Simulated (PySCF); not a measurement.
A series of substituents X on one scaffold: cyclopropyl-X. Gas-phase values, no solvent. One relaxed conformer stands for each flexible species; it need not be the lowest. Strings in code marks are SMILES.

Level of theory: PBE-D3(BJ)/def2-TZVP // B3LYP-D3(BJ)/def2-TZVP (PySCF 2.14.0). All candidates: neutral, multiplicity 1. Excitations are Tamm–Dancoff values on a coarser integration grid. The basis has no diffuse functions, so Rydberg states are missing or too high.

```
Quantity               Result
-------------------  --------
HOMO–LUMO gap         5.03 eV
T1 excitation (TDA)   4.73 eV
HOMO                 -5.05 eV
```

Problem. Which member has these values?
A. `C=CC1CC1` (C–C–C–C torsion 145°)
B. `CSC1CC1` (C–S–C–C torsion 76°)
C. `[AlH2][CH]1CC1`
D. `COC1CC1` (C–O–C–C torsion 83°)

Solution. B, `CSC1CC1` (C–S–C–C torsion 76°). The others give `[AlH2][CH]1CC1`: 4.40 eV, 4.22 eV, -6.41 eV; `COC1CC1` (C–O–C–C torsion 83°): 6.42 eV, 6.30 eV, -5.71 eV; `C=CC1CC1` (C–C–C–C torsion 145°): 5.17 eV, 4.30 eV, -5.77 eV
